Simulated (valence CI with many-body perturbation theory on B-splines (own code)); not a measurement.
**Ds XLVII in three bases**

Computed by configuration interaction combined with many-body perturbation theory (CI+MBPT): four valence electrons over a frozen Dirac-Fock core [Kr] 4d10 4f14, radial functions for each j: 9 s, 9 p, 8 d, 6 f, 3 g, 1 h, with the one-electron correlation potential Σ1, the two-electron term Σ2, the three-electron term Σ3, Breit, model QED; selected CI, second order for the rest, scaled by the run's own slope (own B-spline code, finite nucleus).

No measured spectrum was set against this ion. As an estimate, large intervals hold to a few tenths of a per cent, small ones and those within an open d or f shell to about a per cent. The list stops below the first excitations out of the core. The start configuration was taken from a lighter ion of the sequence.

The reference run has the lowest level (5s^2 5p1/2^2) J=0 and an ionisation energy of 2129.18 eV. Its largest variational space holds 10963 state functions.

Levels are named by their leading jj configuration (3d3/2^4 stands for four electrons in 3d with j = 3/2), which in mixed levels can hold well under half, so a name can repeat and another be missing.

Changed runs:
A. basis 6 s, 6 p, 5 d, 3 f, 1 g
B. basis 5 s, 5 p, 4 d, 2 f

Excitation energies of the reference run in cm⁻¹, and shifts in cm⁻¹:

| Level | Reference | A | B |
| --- | --- | --- | --- |
| (5s^2 5p1/2 5p3/2) J=1 | 1896780 | -217 | -495 |
| (5s^2 5p1/2 5p3/2) J=2 | 1924170 | -114 | -129 |
| (5s 5p1/2^2 5p3/2) J=2 | 2764340 | -223 | -397 |
| (5s 5p1/2^2 5p3/2) J=1 | 2856900 | -68 | +65 |
| Ionisation energy (eV) | 2129.18 | -0.07 | -0.16 |

Time and hardware: 3 timed runs behind this needed 66 to 86 s of wall time each, on one thread of Arm Neoverse V1. The hosts were shared with other jobs, which can slow a run.
